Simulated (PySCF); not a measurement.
# Computed vibrations of Ra(NH2)2

Ra(NH2)2 (singlet). PySCF 2.14.0, RKS PBE0, Ra CRENBL with ECP78, N def2-SVP, H def2-SVP; non-relativistic Hamiltonian with scalar-relativistic core potentials where named; density fitting; no spin-orbit coupling. Central differences of gradients.

```xyz
7

Ra    0.0000    0.0000   -0.1815
N     2.0934    0.0000    1.2185
H     2.5070   -0.7978    1.7098
H     2.5070    0.7978    1.7098
N    -2.0934    0.0000    1.2185
H    -2.5070    0.7978    1.7098
H    -2.5070   -0.7978    1.7098
```

Run from Python with OMP_NUM_THREADS=2. Where DIIS fails, smearing, a level shift and second-order steps follow.
It took 28 s on 2 threads of Arm Neoverse V1 (shared host).

Task: What are the harmonic wavenumbers and infrared intensities?

Result: Modes are labelled in C2v; negative numbers are unstable modes, those under 60 cm⁻¹ near the noise; a finer grid moves soft modes by up to 10 cm⁻¹.
```json
{"cm⁻¹": "-265", "km/mol": "–", "symmetry": "a2"}
{"cm⁻¹": "-254", "km/mol": "–", "symmetry": "b2"}
{"cm⁻¹": "55", "km/mol": "3.8", "symmetry": "a1"}
{"cm⁻¹": "261", "km/mol": "0.0", "symmetry": "a2"}
{"cm⁻¹": "272", "km/mol": "67.1", "symmetry": "b2"}
{"cm⁻¹": "393", "km/mol": "149.2", "symmetry": "b1"}
{"cm⁻¹": "421", "km/mol": "37.7", "symmetry": "a1"}
{"cm⁻¹": "428", "km/mol": "146.4", "symmetry": "b1"}
{"cm⁻¹": "455", "km/mol": "186.1", "symmetry": "a1"}
{"cm⁻¹": "1536", "km/mol": "0.9", "symmetry": "b1"}
{"cm⁻¹": "1538", "km/mol": "8.5", "symmetry": "a1"}
{"cm⁻¹": "3485", "km/mol": "6.5", "symmetry": "b1"}
{"cm⁻¹": "3486", "km/mol": "4.6", "symmetry": "a1"}
{"cm⁻¹": "3558", "km/mol": "0.0", "symmetry": "a2"}
{"cm⁻¹": "3558", "km/mol": "8.8", "symmetry": "b2"}
```

Task: Is this a minimum?

Result: No: 2 unstable; the lowest moves the atoms so:
```
Ra   0.00  0.00  0.00
N    0.00  0.01  0.00
H   -0.34  0.06  0.36
H    0.34  0.06 -0.36
N    0.00 -0.01  0.00
H    0.34 -0.06  0.36
H   -0.34 -0.06 -0.36
```
